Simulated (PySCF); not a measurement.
C$_{2}$H$_{3}$O$_{3}$, charge -1, singlet, at a GFN2-xTB geometry (a state made from the parent by changing its charge) (in this run its highest filled SCF level lies above zero, so its values depend strongly on the basis, on diffuse functions most of all). Base run: SCAN/6-31G** (PySCF).

PySCF was given this input:
```python
from pyscf import gto, scf, dft

mol = gto.Mole()
mol.atom = '''
    C    -1.76589659   -0.11200047   -0.02743657
    O    -0.53735807   -0.74233537   -0.16976307
    C     0.66761693    0.10054869    0.02363803
    O     1.68793855   -0.54610880   -0.12263381
    O     0.45977678    1.27447752    0.29095665
    H    -1.60536946    0.94715191    0.21412266
    H    -2.34484808   -0.58188131    0.78119396
    H    -2.34296257   -0.18482680   -0.96100357
'''
mol.basis = '6-31g**'
mol.charge = -1
mol.verbose = 4
mol.build()

mf = dft.RKS(mol)
mf.xc = 'scan'
mf.kernel()
mf.analyze()
```

The base run was repeated with changes; each row names its change, and settings that it needs were set with it.

```tsv
change	ΔE vs base (µEh)	grid points	electrons on the grid
base	0.0	99912	40.00000
grids.atom_grid = (99, 590)	-959	255720	40.00000
grids.level = 2	2119	72160	40.00000
grids.level = 1	8541	33320	39.99995
grids.prune = off	0.2	158552	40.00000
grids.level = 7	-1327	583656	40.00000
grids.atom_grid = (50, 194)	-7952	52320	40.00005
grids.atom_grid = (75, 302)	1.3	115000	40.00000
grids.atom_grid = (30, 110)	-7142	19656	39.99985
grids.prune = dft.gen_grid.sg1_prune	-11.9	44752	39.99985
grids.radi_method = mura_knowles	-430	95160	40.00000
```
